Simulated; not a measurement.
Consider the silylene formation by 1,1-elimination: `[F][Zn][CH2][SiH3]` → `[CH3][Zn][F]` + `[SiH2]`.

Program: an electronic-structure code. Geometries: PBE0-D4/def2-TZVP. ΔE: electronic, gas phase. CCSD(T)/CBS adds triple-zeta CCSD(T) − MP2 to the extrapolated MP2 energy (def2 sets, frozen cores). This one scheme is used for every species. DFT in def2-TZVPP. B3LYP here is the variant with VWN-RPA as its local correlation; programs differ in this. Scalar relativity is left out up to krypton. One conformer a species, not always the lowest.

| level | ΔE (kcal/mol) |
| --- | --- |
| PBE-D4 | 57.8 |
| ωB97M-V | 56.3 |
| B2PLYP | 56.0 |
| r2SCAN | 61.6 |
| PBE0 | 58.6 |
| B3LYP | 52.8 |
| HF/def2-QZVPP | 53.4 |
| SCS-MP2/def2-QZVPP | 59.1 |

What does CCSD(T)/CBS give? (Best estimate.)

The calculation gave: +57.7 kcal/mol. The listed levels differ from it by 0.1, -1.4, -1.7, 3.9, 0.9, -4.9, -4.3, 1.4 kcal/mol.

Largest T1 diagnostic among the species: 0.016.

The D4 term adds +2.9 kcal/mol with B3LYP and +1.5 kcal/mol with PBE0; it sums over pairs of atoms, weighted by their polarisabilities, and B3LYP, whose exchange is more repulsive, gets the larger term. In def2-TZVPP, CCSD(T) changes the Hartree–Fock value by +3.0 kcal/mol (the triples alone add +1.1 kcal/mol) and MP2 by +7.8 kcal/mol.

Wall-clock times of runs on species here (3 to 6 atoms): CCSD(T)/def2-TZVPP single point, 0.35 s on 2 threads; PBE0-D4/def2-TZVP vibrational analysis (2 runs), 0.9 to 15 s each on 2 to 4 threads. The processor was Intel Xeon 6975P-C (where recorded). Some hosts were shared, and the program was a development build.
